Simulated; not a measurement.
All-electron atom: Ac LXIII in [Ar] 3d9. Method: scalar-relativistic Kohn-Sham, BLYP, spin-polarised, spherical densities, finite nucleus; open shells are filled with parallel spins first (spin-orbit coupling, left out, can overturn this in heavy ions); Fermi nuclear charge, rms radius 5.6697 fm; computed with a radial shooting solver on a logarithmic mesh with Libxc functionals.

Radial electron density D(r) = 4 pi r^2 rho(r):

r (bohr)  D(r) (e/bohr)  spin D(r)
0.001487          30.92  -0.000279
0.001845          40.27  -0.000359
0.00229           51.61  -0.000453
0.002842          64.88  -0.000559
0.003528          79.61  -0.000669
0.004378          94.86  -0.000768
0.005434          109.0  -0.000826
0.006744          120.1  -0.000776
0.00837           125.9  -0.000441
0.01039           125.3   0.000693
0.01289           119.3    0.00414
0.016             112.1     0.0142
0.01986           110.4     0.0422
0.02465           120.2      0.116
0.03059           140.7      0.296
0.03796           161.0      0.695
0.04712           165.3       1.49
0.05848           148.0       2.84
0.07258           124.4       4.73
0.09007           118.8       6.71
0.1118            131.7       7.80
0.1387            132.2       7.12
0.1722            98.05       4.83
0.2137            48.26       2.28
0.2652            14.47      0.689
0.3292            2.394      0.120
0.4086           0.1941     0.0105
0.5071         0.006779   0.000404

D(r) has 3 maxima, at r = 0.00914, 0.0442, 0.126 bohr, and minima at 0.0186, 0.0845 bohr, inside which lie 1.88, 11.10 electrons.

The run behind this took 0.12 s (wall time) on one thread (processor not recorded).
